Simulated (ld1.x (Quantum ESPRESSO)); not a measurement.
**Pseudopotential generation for hafnium: TM semilocal, LDA (PZ), scalar-relativistic.**

Input for ld1.x (Quantum ESPRESSO) 7.5:

```
&input
   title='Hf', zed=72., rel=1, dft='PZ', iswitch=3,
   config='[Xe] 4f14 5d2 6s2 6p0',
   nld=4, rlderiv=2.55, eminld=-7.0, emaxld=5.0, deld=0.02
 /
 &inputp
   pseudotype=1, tm=.true., lloc=3,
   nlcc=.true., new_core_ps=.true., rcore=0.65,
   file_pseudopw='Hf.pp', file_wfcaegen='ae.wfc', file_wfcncgen='nc.wfc'
 /
4
5S  1  0   2.00   0.00  1.70  1.70  0.0
5P  2  1   6.00   0.00  1.25  1.25  0.0
5D  3  2   2.00   0.00  2.35  2.35  0.0
4F  4  3  14.00   0.00  0.80  0.80  0.0
 &test
   configts(1)='4f14 5s2 5p6 5d2 6s2 6p0'
 /
```

Command:

```bash
ld1.x < Hf.in > Hf.out
```

Resulting log (shortened: banner, matrices, multipoles, cross overlaps and the repeated all-electron block are left out):

```
Program LD1 v.7.5
     --------------------------- All-electron run ----------------------------

     Hf
     scalar relativistic calculation

     atomic number is 72.00
     dft =PZ   lsd =0 sic =0 latt =0  beta=0.20 tr2=1.0E-14
     Exchange-correlation= PZ
                           (   1   1   0   0   0   0   0)
     mesh =1271 r(mesh) =  99.31870 a.u. xmin = -7.00 dx = 0.01250
     1 Ry =  13.60569312 eV, c = 137.03599908

     n l     nl                  e(Ry)          e(Ha)          e(eV)
     1 0     1S 1( 2.00)     -4794.4780     -2397.2390    -65232.1967
     2 0     2S 1( 2.00)      -820.0308      -410.0154    -11157.0871
     2 1     2P 1( 6.00)      -720.3082      -360.1541     -9800.2927
     3 0     3S 1( 2.00)      -186.8054       -93.4027     -2541.6176
     3 1     3P 1( 6.00)      -157.0189       -78.5095     -2136.3510
     4 0     4S 1( 2.00)       -37.5853       -18.7926      -511.3736
     4 1     4P 1( 6.00)       -27.8086       -13.9043      -378.3558
     3 2     3D 1(10.00)      -121.7044       -60.8522     -1655.8734
     5 0     5S 1( 2.00)        -4.9368        -2.4684       -67.1680
     5 1     5P 1( 6.00)        -2.6246        -1.3123       -35.7094
     4 2     4D 1(10.00)       -15.1749        -7.5875      -206.4657
     4 3     4F 1(14.00)        -1.2519        -0.6259       -17.0323
     5 2     5D 1( 2.00)        -0.2111        -0.1056        -2.8727
     6 0     6S 1( 2.00)        -0.3872        -0.1936        -5.2686
     6 1     6P 1( 0.00)        -0.1080        -0.0540        -1.4690

     final scf error:  4.8E-16 reached in  24 iterations

     Etot =  -30138.409397 Ry,  -15069.204699 Ha, -410053.949474 eV

     Ekin =   33018.532914 Ry,   16509.266457 Ha,  449240.026204 eV
     Encl =  -74371.902231 Ry,  -37185.951116 Ha,-1011881.278730 eV
     Eh   =   11812.103472 Ry,    5906.051736 Ha,  160711.854978 eV
     Exc  =    -597.143553 Ry,    -298.571776 Ha,   -8124.551926 eV

     normalization and overlap integrals

     s(1S/1S) =  1.000000  <r> =   0.0190  <r2> =    0.0005  r(max) =   0.0120
     s(2S/2S) =  1.000000  <r> =   0.0804  <r2> =    0.0076  r(max) =   0.0679
     s(2P/2P) =  1.000000  <r> =   0.0717  <r2> =    0.0063  r(max) =   0.0556
     s(3S/3S) =  1.000000  <r> =   0.2088  <r2> =    0.0499  r(max) =   0.1917
     s(3P/3P) =  1.000000  <r> =   0.2087  <r2> =    0.0505  r(max) =   0.1893
     s(4S/4S) =  1.000000  <r> =   0.4685  <r2> =    0.2479  r(max) =   0.4375
     s(4P/4P) =  1.000000  <r> =   0.4979  <r2> =    0.2822  r(max) =   0.4599
     s(3D/3D) =  1.000000  <r> =   0.1890  <r2> =    0.0419  r(max) =   0.1550
     s(5S/5S) =  1.000000  <r> =   1.1343  <r2> =    1.4489  r(max) =   1.0109
     s(5P/5P) =  1.000000  <r> =   1.3431  <r2> =    2.0542  r(max) =   1.1599
     s(4D/4D) =  1.000000  <r> =   0.5354  <r2> =    0.3327  r(max) =   0.4716
     s(4F/4F) =  1.000000  <r> =   0.6772  <r2> =    0.5954  r(max) =   0.4542
     s(5D/5D) =  1.000000  <r> =   2.4926  <r2> =    7.7805  r(max) =   1.7089
     s(6S/6S) =  1.000000  <r> =   3.4238  <r2> =   13.3774  r(max) =   2.8888
     s(6P/6P) =  1.000000  <r> =   5.0253  <r2> =   29.3667  r(max) =   4.0484

     ------------------------ End of All-electron run ------------------------

     --------------------- Generating NC pseudopotential ---------------------

      Generating local pot.: lloc=3, matching radius rcloc =   0.8000

      Computing core charge for nlcc:

       r > 0.65 : true rho core
      Core charge pseudized with two Bessel functions
      Integrated core pseudo-charge :  29.25

      Wfc   5S  rcut= 1.688  Using Troullier-Martins method

      Wfc   5P  rcut= 1.250  Using Troullier-Martins method

      Wfc   5D  rcut= 2.336  Using Troullier-Martins method

     ------------------- End of pseudopotential generation -------------------

     Computing logarithmic derivative in   2.56537
     Computing logarithmic derivative in   2.56537
     Computing the partial wave expansion
     R is outside the sphere for l=    0 j= 0.00
     R is outside the sphere for l=    1 j= 0.00
     R is outside the sphere for l=    2 j= 0.00
       no projector for channel:   3

     ---------------------- Testing the pseudopotential ----------------------

     Hf
     scalar relativistic calculation

     atomic number is 72.00   valence charge is 26.00
     dft =PZ   lsd =0 sic =0 latt =0  beta=0.20 tr2=1.0E-14
     mesh =1271 r(mesh) =  99.31870 xmin = -7.00 dx = 0.01250

     n l     nl             e AE (Ry)        e PS (Ry)    De AE-PS (Ry)
     4 3     4F   1(14.00)       -1.25185       -1.25167       -0.00018
     1 0     5S   1( 2.00)       -4.93676       -4.93676        0.00000
     2 1     5P   1( 6.00)       -2.62460       -2.62463        0.00004
     3 2     5D   1( 2.00)       -0.21114       -0.21114        0.00000
     2 0     6S   1( 2.00)       -0.38723       -0.45345        0.06622  !
     3 1     6P   1( 0.00)       -0.10797       -0.10857        0.00061

     eps = 7.0E-15  iter = 25

     Etot =  -30138.409397 Ry,  -15069.204699 Ha, -410053.949474 eV
     Etotps =  -735.515741 Ry,    -367.757871 Ha,  -10007.201461 eV

     Ekin =     791.072424 Ry,     395.536212 Ha,   10763.088636 eV
     Encl =   -1946.475925 Ry,    -973.237962 Ha,  -26483.154103 eV
     Ehrt =     578.961095 Ry,     289.480548 Ha,    7877.166995 eV
     Ecxc =    -198.388086 Ry,     -99.194043 Ha,   -2699.207421 eV
     (Ecc =    -120.237554 Ry,     -60.118777 Ha,   -1635.915261 eV)
     Epseu=      39.314751 Ry,      19.657375 Ha,     534.904433 eV

     ---------------------- End of pseudopotential test ----------------------
```

A Bessel basis up to 400 Ry misses an occupied level by 0.06 Ry, so cutoffs and ghosts were not judged. The potential misses its own reference levels by up to 0.9 eV. ld1.x takes every shell without a wave as core, so the model core holds the 6s electrons as well and exchange and correlation see them twice. This cancels in the reference configuration, but the file is broken for other ones, and its errors say nothing about a proper core correction.

Generation and configuration tests took about 3.3 s on one core of a shared server CPU.

Transferability test of the new file with ld1.x, input:

```
&input
   title='Hf', zed=72., rel=1, dft='PZ', iswitch=2,
   config='[Xe] 4f14 5d2 6s2 6p0'
 /
 &test
   file_pseudo='Hf.pp', nconf=10,
   configts(1)='4f14 5s2 5p6 5d2 6s2 6p0',
   configts(2)='4f14 5s2 5p6 5d2 6s1 6p0',
   configts(3)='4f14 5s2 5p6 5d2 6s0 6p0',
   configts(4)='4f14 5s2 5p6 5d1 6s0 6p0',
   configts(5)='4f14 5s2 5p6 5d0 6s0 6p0',
   configts(6)='4f14 5s2 5p6 5d3 6s1 6p0',
   configts(7)='4f14 5s2 5p6 5d3 6s0 6p0',
   configts(8)='4f14 5s2 5p6 5d2 6s0 6p2',
   configts(9)='4f14 5s2 5p6 5d2 6s2 6p0', lsdts(9)=1,
   configts(10)='4f14 5s2 5p6 5d2 6s1 6p0', lsdts(10)=1
 /
```

```bash
ld1.x < Hf.test.in > Hf.test.out
```

Pseudopotential blocks of its output, shortened (energy terms left out; the distinct warnings before each block abridged to one line each):

```
     ---------------------- Testing the pseudopotential ----------------------

     n l     nl             e AE (Ry)        e PS (Ry)    De AE-PS (Ry)
     4 3     4F   1(14.00)       -1.25185       -1.25167       -0.00018
     1 0     5S   1( 2.00)       -4.93676       -4.93676        0.00000
     2 1     5P   1( 6.00)       -2.62460       -2.62463        0.00004
     3 2     5D   1( 2.00)       -0.21114       -0.21114        0.00000
     2 0     6S   1( 2.00)       -0.38723       -0.45345        0.06622  !
     3 1     6P   1( 0.00)       -0.10797       -0.10857        0.00061

     eps = 6.0E-15  iter = 23

     Etot =  -30138.409397 Ry,  -15069.204699 Ha, -410053.949474 eV
     Etotps =  -735.515740 Ry,    -367.757870 Ha,  -10007.201449 eV

     ---------------------- End of pseudopotential test ----------------------

          ---------------------- Testing the pseudopotential ----------------------

     n l     nl             e AE (Ry)        e PS (Ry)    De AE-PS (Ry)
     4 3     4F   1(14.00)       -1.76880       -1.83333        0.06453  !
     1 0     5S   1( 2.00)       -5.45345       -5.50861        0.05516  !
     2 1     5P   1( 6.00)       -3.14122       -3.19196        0.05074  !
     3 2     5D   1( 2.00)       -0.69706       -0.73883        0.04177  !
     2 0     6S   1( 1.00)       -0.82771       -0.94716        0.11945  !
     3 1     6P   1( 0.00)       -0.47939       -0.51428        0.03489  !

     eps = 4.9E-15  iter = 27

     Etot =  -30137.806834 Ry,  -15068.903417 Ha, -410045.751187 eV
     Etotps =  -734.821495 Ry,    -367.410748 Ha,   -9997.755763 eV
     dEtot_ae =       0.602563 Ry
     dEtot_ps =       0.694245 Ry,   Delta E=      -0.091682 Ry

     ---------------------- End of pseudopotential test ----------------------

          ---------------------- Testing the pseudopotential ----------------------

     n l     nl             e AE (Ry)        e PS (Ry)    De AE-PS (Ry)
     4 3     4F   1(14.00)       -2.37128       -2.51790        0.14663  !
     1 0     5S   1( 2.00)       -6.05513       -6.17814        0.12301  !
     2 1     5P   1( 6.00)       -3.74035       -3.85241        0.11206  !
     3 2     5D   1( 2.00)       -1.25073       -1.34651        0.09579  !
     2 0     6S   1( 0.00)       -1.30828       -1.50375        0.19547  !
     3 1     6P   1( 0.00)       -0.89133       -0.98550        0.09417  !

     eps = 3.3E-15  iter = 22

     Etot =  -30136.740928 Ry,  -15068.370464 Ha, -410031.248794 eV
     Etotps =  -733.600643 Ry,    -366.800322 Ha,   -9981.145230 eV
     dEtot_ae =       1.668469 Ry
     dEtot_ps =       1.915097 Ry,   Delta E=      -0.246628 Ry

     ---------------------- End of pseudopotential test ----------------------

          ---------------------- Testing the pseudopotential ----------------------

     n l     nl             e AE (Ry)        e PS (Ry)    De AE-PS (Ry)
     4 3     4F   1(14.00)       -3.27160       -3.42624        0.15464  !
     1 0     5S   1( 2.00)       -6.95108       -7.08486        0.13378  !
     2 1     5P   1( 6.00)       -4.61533       -4.74011        0.12478  !
     3 2     5D   1( 1.00)       -2.01572       -2.13085        0.11513  !
     2 0     6S   1( 0.00)       -1.91984       -2.18427        0.26442  !
     3 1     6P   1( 0.00)       -1.41460       -1.55182        0.13722  !

     eps = 4.3E-16  iter = 28

     Etot =  -30135.116480 Ry,  -15067.558240 Ha, -410009.147057 eV
     Etotps =  -731.870002 Ry,    -365.935001 Ha,   -9957.598650 eV
     dEtot_ae =       3.292917 Ry
     dEtot_ps =       3.645738 Ry,   Delta E=      -0.352822 Ry

     ---------------------- End of pseudopotential test ----------------------

          Warning: n=2, l=0 expected 1 nodes, found 2
     ---------------------- Testing the pseudopotential ----------------------

     n l     nl             e AE (Ry)        e PS (Ry)    De AE-PS (Ry)
     4 3     4F   1(14.00)       -4.28490       -4.43842        0.15352  !
     1 0     5S   1( 2.00)       -7.95251       -8.09060        0.13809  !
     2 1     5P   1( 6.00)       -5.58761       -5.72002        0.13241  !
     3 2     5D   1( 0.00)       -2.86914       -3.00089        0.13175  !
     2 0     6S   1( 0.00)       -2.58170       -2.93297        0.35128  !
     3 1     6P   1( 0.00)       -1.98662       -2.18027        0.19365  !

     eps = 5.8E-15  iter = 21

     Etot =  -30132.680908 Ry,  -15066.340454 Ha, -409976.009403 eV
     Etotps =  -729.310487 Ry,    -364.655243 Ha,   -9922.774673 eV
     dEtot_ae =       5.728490 Ry
     dEtot_ps =       6.205254 Ry,   Delta E=      -0.476764 Ry

     ---------------------- End of pseudopotential test ----------------------

          ---------------------- Testing the pseudopotential ----------------------

     n l     nl             e AE (Ry)        e PS (Ry)    De AE-PS (Ry)
     4 3     4F   1(14.00)       -1.15048       -1.19612        0.04564  !
     1 0     5S   1( 2.00)       -4.83404       -4.86676        0.03273  !
     2 1     5P   1( 6.00)       -2.52913       -2.55609        0.02696  !
     3 2     5D   1( 3.00)       -0.15846       -0.17478        0.01633  !
     2 0     6S   1( 1.00)       -0.36117       -0.43477        0.07360  !
     3 1     6P   1( 0.00)       -0.10005       -0.10594        0.00589  !

     eps = 4.0E-15  iter = 24

     Etot =  -30138.219328 Ry,  -15069.109664 Ha, -410051.363455 eV
     Etotps =  -735.264116 Ry,    -367.632058 Ha,  -10003.777928 eV
     dEtot_ae =       0.190069 Ry
     dEtot_ps =       0.251624 Ry,   Delta E=      -0.061555 Ry

     ---------------------- End of pseudopotential test ----------------------

          ---------------------- Testing the pseudopotential ----------------------

     n l     nl             e AE (Ry)        e PS (Ry)    De AE-PS (Ry)
     4 3     4F   1(14.00)       -1.62103       -1.74460        0.12357  !
     1 0     5S   1( 2.00)       -5.30452       -5.40366        0.09915  !
     2 1     5P   1( 6.00)       -3.00171       -3.08949        0.08779  !
     3 2     5D   1( 3.00)       -0.60564       -0.67321        0.06757  !
     2 0     6S   1( 0.00)       -0.77280       -0.90725        0.13445  !
     3 1     6P   1( 0.00)       -0.44399       -0.49530        0.05131  !

     eps = 5.2E-15  iter = 25

     Etot =  -30137.657381 Ry,  -15068.828691 Ha, -410043.717774 eV
     Etotps =  -734.599860 Ry,    -367.299930 Ha,   -9994.740269 eV
     dEtot_ae =       0.752016 Ry
     dEtot_ps =       0.915880 Ry,   Delta E=      -0.163864 Ry

     ---------------------- End of pseudopotential test ----------------------

          ---------------------- Testing the pseudopotential ----------------------

     n l     nl             e AE (Ry)        e PS (Ry)    De AE-PS (Ry)
     4 3     4F   1(14.00)       -1.46178       -1.55290        0.09112  !
     1 0     5S   1( 2.00)       -5.14689       -5.21588        0.06899  !
     2 1     5P   1( 6.00)       -2.83296       -2.89291        0.05995  !
     3 2     5D   1( 2.00)       -0.38134       -0.42142        0.04008  !
     2 0     6S   1( 0.00)       -0.51402       -0.62160        0.10758  !
     3 1     6P   1( 2.00)       -0.19912       -0.20862        0.00950  !

     eps = 7.3E-15  iter = 25

     Etot =  -30137.815903 Ry,  -15068.907951 Ha, -410045.874568 eV
     Etotps =  -734.758292 Ry,    -367.379146 Ha,   -9996.895838 eV
     dEtot_ae =       0.593495 Ry
     dEtot_ps =       0.757448 Ry,   Delta E=      -0.163954 Ry

     ---------------------- End of pseudopotential test ----------------------

          ---------------------- Testing the pseudopotential ----------------------

     n l     nl             e AE (Ry)        e PS (Ry)    De AE-PS (Ry)
     4 3     4F   1( 7.00)       -1.24764       -1.24714       -0.00050
     1 0     5S   1( 1.00)       -4.94660       -4.94593       -0.00067
     2 1     5P   1( 3.00)       -2.64163       -2.64110       -0.00052
     3 2     5D   1( 2.00)       -0.23595       -0.23268       -0.00327
     2 0     6S   1( 1.00)       -0.40699       -0.47020        0.06321  !
     3 1     6P   1( 0.00)       -0.11727       -0.11581       -0.00146
     4 3     4F   2( 7.00)       -1.23658       -1.23682        0.00024
     1 0     5S   2( 1.00)       -4.90729       -4.90743        0.00014
     2 1     5P   2( 3.00)       -2.58798       -2.58808        0.00010
     3 2     5D   2( 0.00)       -0.17093       -0.17508        0.00415
     2 0     6S   2( 1.00)       -0.35673       -0.42592        0.06919  !
     3 1     6P   2( 0.00)       -0.09352       -0.09666        0.00314

     eps = 6.4E-15  iter = 21

     Etot =  -30138.441789 Ry,  -15069.220895 Ha, -410054.390187 eV
     Etotps =  -735.544575 Ry,    -367.772288 Ha,  -10007.593767 eV
     dEtot_ae =      -0.032392 Ry
     dEtot_ps =      -0.028835 Ry,   Delta E=      -0.003557 Ry

     ---------------------- End of pseudopotential test ----------------------

          ---------------------- Testing the pseudopotential ----------------------

     n l     nl             e AE (Ry)        e PS (Ry)    De AE-PS (Ry)
     4 3     4F   1( 7.00)       -1.76550       -1.82996        0.06447  !
     1 0     5S   1( 1.00)       -5.46711       -5.52156        0.05445  !
     2 1     5P   1( 3.00)       -3.16399       -3.21455        0.05056  !
     3 2     5D   1( 2.00)       -0.73777       -0.77458        0.03681  !
     2 0     6S   1( 1.00)       -0.86934       -0.98007        0.11073  !
     3 1     6P   1( 0.00)       -0.50773       -0.53435        0.02661  !
     4 3     4F   2( 7.00)       -1.75107       -1.81336        0.06228  !
     1 0     5S   2( 1.00)       -5.41924       -5.47268        0.05345  !
     2 1     5P   2( 3.00)       -3.09612       -3.14581        0.04969  !
     3 2     5D   2( 0.00)       -0.62007       -0.67958        0.05951  !
     2 0     6S   2( 0.00)       -0.73760       -0.89321        0.15561  !
     3 1     6P   2( 0.00)       -0.40855       -0.15464       -0.25391  !

     eps = 5.4E-15  iter = 25

     Etot =  -30137.890292 Ry,  -15068.945146 Ha, -410046.886690 eV
     Etotps =  -734.889811 Ry,    -367.444905 Ha,   -9998.685243 eV
     dEtot_ae =       0.519105 Ry
     dEtot_ps =       0.625930 Ry,   Delta E=      -0.106825 Ry

     ---------------------- End of pseudopotential test ----------------------
```
